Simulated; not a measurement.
Reactions of `[AlH2][BH]Cl`.

Program: an electronic-structure code. Geometries: PBE0-D4/def2-TZVP. ΔE: electronic, gas phase. CCSD(T)/CBS is the MP2 limit (def2-TZVPP, def2-QZVPP) plus CCSD(T) − MP2 in def2-TZVPP, frozen cores. This one scheme is used for every species. Functionals use def2-TZVPP. B3LYP here is the variant with VWN-RPA as its local correlation; programs differ in this. def2 core potentials past Kr. For Te outer-core shells are correlated without core-valence functions, which leaves a few kJ/mol of doubt a bond. One conformer a species, not always the lowest. Close contacts that the SMILES don't draw, and that count in the energies: Al···F 2.01 Å in `FC[SiH2][NH][AlH2]`.

```tsv
reaction	CCSD(T)/CBS(def2) (eV)
`[AlH2][BH]Cl` + NH₃ → `NBCl` + `[AlH3]`	?
`[AlH2][BH]Cl` + `OC[SiH](F)F` → `F[SiH](F)C[O][AlH2]` + `BCl`	-1.79
`[AlH2][BH]Cl` + `N[SiH2][SiH3]` → `[AlH2][NH][SiH2][SiH3]` + `BCl`	?
`[AlH2][BH]Cl` + `C=N` → `C=[N][AlH2]` + `BCl`	-1.13
`[AlH2][BH]Cl` + H₂ → `[BH2][AlH2]` + HCl	0.82
`[AlH2][BH]Cl` + `CC[SiH3]` → `CC([SiH3])BCl` + `[AlH3]`	-0.52
`[AlH2][BH]Cl` + H₂Te → `ClB[TeH]` + `[AlH3]`	?
`[AlH2][BH]Cl` + `N[SiH2]CF` → `FC[SiH2][NH][AlH2]` + `BCl`	-1.70
`[AlH2][BH]Cl` + propane → `CCC[BH][AlH2]` + HCl	1.01
`[AlH2][BH]Cl` + H₂O → `OBCl` + `[AlH3]`	-1.75
```

Question: Fill in the missing values. (An estimate is asked.)

Answer: The calculation gave: `[AlH2][BH]Cl` + NH₃ → `NBCl` + `[AlH3]`: -1.69 eV; `[AlH2][BH]Cl` + `N[SiH2][SiH3]` → `[AlH2][NH][SiH2][SiH3]` + `BCl`: -1.46 eV; `[AlH2][BH]Cl` + H₂Te → `ClB[TeH]` + `[AlH3]`: -0.96 eV.

Largest T1 diagnostic: 0.015, for `C=[N][AlH2]`.

Wall-clock times of runs on species here (2 to 15 atoms): PBE0-D4/def2-TZVPP single point (24 runs), 0.05 to 7.5 s each; PBE0-D4/def2-TZVP vibrational analysis (18 runs), 0.15 s to 3.1 min each. They ran on 2 to 4 threads of various AMD EPYC, Arm Neoverse and Intel Xeon processors (where recorded). Some hosts were shared with other jobs. The program was a development build.
